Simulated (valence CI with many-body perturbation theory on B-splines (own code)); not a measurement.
**Fr VI: electric-dipole lines**

Method: valence CI with perturbative core correlation (CI+MBPT): four valence electrons over a frozen Dirac-Fock core [Xe] 4f14 5d10, a basis of 11 s, 11 p, 10 d, 8 f, 5 g, 2 h functions for each j, with the one-electron correlation potential Σ1, the two-electron term Σ2, the three-electron term Σ3, Breit, model QED; selected CI, second order for the rest, scaled by the run's own slope (own B-spline code, finite nucleus).

Against measured spectra of neutral and singly charged lanthanides and actinides this method errs by a few hundred cm⁻¹ within a configuration and by up to about 5,000 between configurations. No measured spectrum was set against this ion. As an estimate, levels hold to about 250 cm⁻¹ or 0.2 % of their energy and the worst to 1 %, as in measured heavy ions of charge 2 to 7; those with d or f electrons hold less well. The list stops below the first excitations out of the core.

Lines 1 to 50 of 375 in falling wavelength, among levels below 321620 cm⁻¹, chosen from the strongest by gf and those to the six lowest levels. Wavelengths and rates use the calculated energies, so an error of 400 cm⁻¹ moves a line at 22630 Å by 9.1 % and its rate by three times that or more. Electric multipoles are in the length gauge, E1 and E2 with the static RPA response of the core. Weak lines are less certain than strong ones. Lines between different terms over intervals too small for the method are left out, as are lines whose strength nearly cancels. The highest levels of a list are the least certain.

Levels are named by their leading jj configuration (3d3/2^4 stands for four electrons in 3d with j = 3/2), which in mixed levels can hold well under half, so a name can repeat and another be missing. Letters in brackets count levels of one name in rising energy.

| λ vac (Å) | Upper | Lower | A (s⁻¹) | log gf | Branch % |
| --- | --- | --- | --- | --- | --- |
| 22630 | (6s^2 6p3/2 6d5/2) J=4 | (5f7/2 6s^2 6p3/2) J=5 | 1.69e+05 | -0.93 | 73.0 |
| 21270 | (6s 6p1/2 6p3/2^2) J=3 | (5f5/2 6s^2 6p1/2) J=3 | 4.16e+03 | -2.70 | 0.0 |
| 21210 | (5f5/2 6s^2 6p3/2) J=1 | (6s^2 6p3/2 6d5/2) J=2 | 2.21e+03 | -3.35 | 0.0 |
| 19900 | (5f5/2 6s^2 6p1/2) J=3 | (6s 6p1/2 6p3/2^2) J=2 [a] | 1.05e+03 | -3.36 | 0.5 |
| 19240 | (5f7/2 6s^2 6p3/2) J=2 | (6s^2 6p3/2 6d3/2) J=1 | 3.33e+03 | -3.03 | 0.0 |
| 19150 | (6s^2 6p3/2 6d5/2) J=2 | (5f5/2 6s^2 6p3/2) J=3 | 4.52e+04 | -1.91 | 0.0 |
| 18820 | (6s^2 6p3/2 6d3/2) J=2 | (5f5/2 6s^2 6p3/2) J=2 | 4.72e+04 | -1.90 | 0.0 |
| 18470 | (6s 6p1/2^2 6d3/2) J=2 | (5f5/2 6s 6p1/2^2) J=2 | 3.41e+04 | -2.06 | 0.0 |
| 18260 | (6s^2 6p3/2 6d3/2) J=0 | (5f5/2 6s^2 6p3/2) J=1 | 2.80e+05 | -1.85 | 0.0 |
| 17810 | (6s^2 6p3/2 6d3/2) J=3 | (5f5/2 6s^2 6p3/2) J=2 | 6.67e+03 | -2.65 | 0.0 |
| 17660 | (6s^2 6p3/2 6d5/2) J=4 | (5f7/2 6s^2 6p3/2) J=4 | 4.95e+04 | -1.68 | 21.4 |
| 17160 | (6s^2 6p1/2 7p3/2) J=1 | (6s^2 6p3/2 7s) J=2 | 2.10e+02 | -4.56 | 0.0 |
| 16840 | (6s^2 6p3/2 6d3/2) J=2 | (5f7/2 6s^2 6p3/2) J=3 | 3.01e+04 | -2.19 | 0.0 |
| 16770 | (5f7/2 6s^2 6p3/2) J=2 | (6s^2 6p3/2 6d3/2) J=3 | 8.92e+02 | -3.73 | 0.0 |
| 16020 | (6s^2 6p3/2 6d3/2) J=3 | (5f7/2 6s^2 6p3/2) J=3 | 3.65e+04 | -2.01 | 0.0 |
| 15960 | (5f7/2 6s^2 6p3/2) J=2 | (6s^2 6p3/2 6d3/2) J=2 | 4.22e+03 | -3.09 | 0.0 |
| 15670 | (6s^2 6p3/2 6d3/2) J=1 | (5f5/2 6s^2 6p3/2) J=2 | 2.71e+05 | -1.52 | 0.0 |
| 15210 | (6s 6p3/2^3) J=2 | (6s^2 6p1/2 7p1/2) J=1 | 3.26e+02 | -4.25 | 0.0 |
| 15130 | (6s^2 6p1/2 7p1/2) J=0 | (6s^2 6p3/2 6d5/2) J=1 | 2.15e+04 | -3.13 | 0.0 |
| 14670 | (6s^2 6p1/2 7p3/2) J=2 | (6s^2 6p3/2 7s) J=2 | 1.10e+03 | -3.75 | 0.0 |
| 14580 | (6s^2 6p1/2 6d3/2) J=1 | (5f5/2 6s^2 6p1/2) J=2 | 4.76e+05 | -1.34 | 0.0 |
| 14530 | (5f5/2 6s^2 6p3/2) J=4 | (6s^2 6p3/2 6d5/2) J=4 | 2.61e+02 | -4.13 | 0.0 |
| 14110 | (5f7/2 6s^2 6p1/2) J=3 | (6s^2 6p1/2 6d3/2) J=2 | 4.08e+02 | -4.07 | 0.0 |
| 13480 | (6s^2 6p3/2 6d5/2) J=1 | (5f7/2 6s^2 6p3/2) J=2 | 4.87e+05 | -1.40 | 0.0 |
| 12020 | (6s^2 6p3/2 6d5/2) J=4 | (5f5/2 6s^2 6p3/2) J=3 | 2.80e+03 | -3.26 | 1.2 |
| 11070 | (6s^2 6p3/2 6d5/2) J=3 | (5f7/2 6s^2 6p3/2) J=2 | 3.10e+04 | -2.40 | 0.0 |
| 10260 | (5f5/2 6s^2 6p1/2) J=2 | (6s^2 6p1/2 6d3/2) J=2 | 1.46e+05 | -1.94 | 1.2 |
| 10060 | (6s^2 6p3/2 6d3/2) J=3 | (5f7/2 6s^2 6p3/2) J=4 | 1.06e+06 | -0.95 | 0.0 |
| 9737 | (6s^2 6p1/2 6d5/2) J=2 | (5f5/2 6s^2 6p1/2) J=2 | 2.33e+04 | -2.78 | 0.0 |
| 9604 | (6s^2 6p1/2 6d5/2) J=3 | (5f5/2 6s^2 6p1/2) J=2 | 1.88e+04 | -2.74 | 0.0 |
| 9296 | (6s^2 6p1/2 7p1/2) J=1 | (6s^2 6p3/2 6d3/2) J=0 | 3.62e+02 | -4.85 | 0.0 |
| 9162 | (5f7/2 6s^2 6p1/2) J=3 | (6s 6p1/2 6p3/2^2) J=2 [a] | 5.71e+05 | -1.30 | 4.4 |
| 9027 | (6s^2 6p3/2 7s) J=1 | (6s^2 6p1/2 7p1/2) J=0 | 1.22e+02 | -5.35 | 0.0 |
| 9014 | (6s^2 6p1/2 6d5/2) J=3 | (5f7/2 6s^2 6p1/2) J=4 | 1.54e+06 | -0.88 | 0.0 |
| 8664 | (6s^2 6p1/2 7p3/2) J=1 | (6s 6p3/2^3) J=2 | 5.80e+02 | -4.71 | 0.0 |
| 8135 | (6s^2 6p3/2 6d3/2) J=2 | (5f5/2 6s^2 6p3/2) J=3 | 1.61e+06 | -1.10 | 0.0 |
| 8071 | (6s^2 6p3/2 6d5/2) J=3 | (5f5/2 6s^2 6p3/2) J=4 | 2.37e+06 | -0.79 | 0.0 |
| 7982 | (6s^2 6p1/2 7p3/2) J=2 | (6s 6p3/2^3) J=2 | 2.43e+01 | -5.94 | 0.0 |
| 7939 | (6s^2 6p3/2 6d3/2) J=3 | (5f5/2 6s^2 6p3/2) J=3 | 3.13e+05 | -1.68 | 0.0 |
| 7809 | (6s^2 6p1/2 7p1/2) J=1 | (6s^2 6p3/2 6d3/2) J=1 | 1.61e+04 | -3.35 | 0.0 |
| 7735 | (6s^2 6p1/2 6d5/2) J=2 | (5f7/2 6s^2 6p1/2) J=3 | 2.56e+06 | -0.94 | 0.0 |
| 7651 | (6s^2 6p1/2 6d5/2) J=3 | (5f7/2 6s^2 6p1/2) J=3 | 8.82e+04 | -2.27 | 0.0 |
| 7497 | (5f7/2 6s^2 6p3/2) J=2 | (6s^2 6p3/2 6d5/2) J=2 | 4.16e+05 | -1.76 | 2.2 |
| 7367 | (5f5/2 6s^2 6p1/2) J=2 | (6s 6p1/2 6p3/2^2) J=2 [a] | 5.59e+04 | -2.64 | 0.5 |
| 7206 | (6s^2 6p1/2 7p1/2) J=1 | (6s^2 6p3/2 6d3/2) J=2 | 8.79e+04 | -2.69 | 0.0 |
| 7049 | (6s 6p3/2^3) J=2 | (5f7/2 6s^2 6p3/2) J=2 | 1.36e+05 | -2.30 | 0.0 |
| 6521 | (6s 6p3/2^3) J=1 | (6s^2 6p1/2 7p1/2) J=0 | 5.33e+04 | -2.99 | 0.0 |
| 6234 | (6s^2 6p3/2 6d5/2) J=1 | (5f5/2 6s^2 6p3/2) J=1 | 3.31e+05 | -2.24 | 0.0 |
| 6203 | (5f5/2 6s 6p1/2^2) J=2 | (6s^2 6p1/2 7p3/2) J=2 | 2.16e+04 | -3.21 | 0.0 |
| 5853 | (5f5/2 6s^2 6p3/2) J=2 | (6s 6p1/2 6p3/2^2) J=1 [b] | 9.45e+03 | -3.61 | 0.1 |

Q: How does gf follow from A for the line at 7735 Å?

A: gf = 1.4992 × (2J+1)_upper × A / σ², with σ = 12928 cm⁻¹ and 2J+1 = 5: gf = 0.115.

Cost: the calculation behind this needed 4.3 min on one thread of Intel Xeon at 2.3 GHz. The host was shared, so the time is rough.
